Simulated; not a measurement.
Reaction (formal exchange of groups at the Al–Si bond): `O=C[Te][SiH2][AlH2]` + `B[SiH2]OC` → `CO[SiH2][BH][AlH2]` + `O=C[Te][SiH3]`

Calculated with an electronic-structure code (gas phase, PBE0-D4/def2-TZVP geometries, no zero-point term in ΔE). CCSD(T)/CBS adds triple-zeta CCSD(T) − MP2 to the extrapolated MP2 energy (def2 sets, frozen cores). Functionals use def2-TZVPP. B3LYP here is the variant with VWN-RPA as its local correlation; programs differ in this. def2 core potentials past Kr. For Te outer-core shells are correlated without core-valence functions, which leaves a few kJ/mol of doubt a bond. One conformer a species, not always the lowest. Close contacts that the SMILES don't draw, and that count in the energies: Al···Te 2.86 Å in `O=C[Te][SiH2][AlH2]`.

| level | ΔE (kJ/mol) | difference from CCSD(T)/CBS |
| --- | --- | --- |
| PBE-D4 | 50.7 | 2.5 |
| r2SCAN-D4 | 48.2 | 0.0 |
| PBE0-D4 | 50.4 | 2.2 |
| B3LYP-D4 | 39.9 | -8.3 |
| ωB97M-V | 44.5 | -3.7 |
| B2PLYP | 39.2 | -9.0 |
| PBE | 46.9 | -1.3 |
| PBE0 | 47.1 | -1.1 |
| B3LYP | 33.5 | -14.7 |
| HF/def2-TZVPP | 21.4 | -26.8 |
| CCSD/def2-TZVPP | 40.6 | -7.6 |
| CCSD(T)/def2-TZVPP | 45.7 | -2.5 |
| HF/def2-QZVPP | 20.4 | -27.8 |
| MP2/def2-QZVPP | 51.7 | 3.5 |
| MP2/CBS(def2) | 53.2 | 5.0 |
| CCSD/CBS(def2) | 43.2 | -5.0 |
| CCSD(T)/CBS | 48.2 | 0 |

Largest T1 diagnostic among the species: 0.016.

In def2-TZVPP, CCSD(T) changes the Hartree–Fock value by +24.2 kJ/mol (the triples alone add +5.0 kJ/mol) and MP2 changes it by +29.2 kJ/mol. The D4 term adds +6.4 kJ/mol with B3LYP and +3.3 kJ/mol with PBE0; it sums over pairs of atoms, weighted by their polarisabilities, and B3LYP, whose exchange is more repulsive, gets the larger term.

CCSD(T)/CBS has its own doubt, a few kJ/mol and more with outer-core shells, so smaller differences from it don't rank the levels.

Wall times of runs on species here (8 to 13 atoms): PBE-D4/def2-TZVPP single point (4 runs), 1.9 to 3.3 s each; B3LYP-D4/def2-TZVPP single point (4 runs), 4.2 to 7 s each; B97M-V/def2-TZVPP single point (2 runs), 11 to 14 s each; wB97M-V/def2-TZVPP single point (4 runs), 10 to 16 s each; PBE0-D4/def2-TZVP relaxation (4 runs), 22 to 68 s each; CCSD(T)/def2-TZVPP single point (4 runs), 1.8 to 5.8 min each. They ran on 2 to 4 threads of Arm Neoverse V1 or Arm Neoverse V2. The hosts were shared, and the program was a development build.
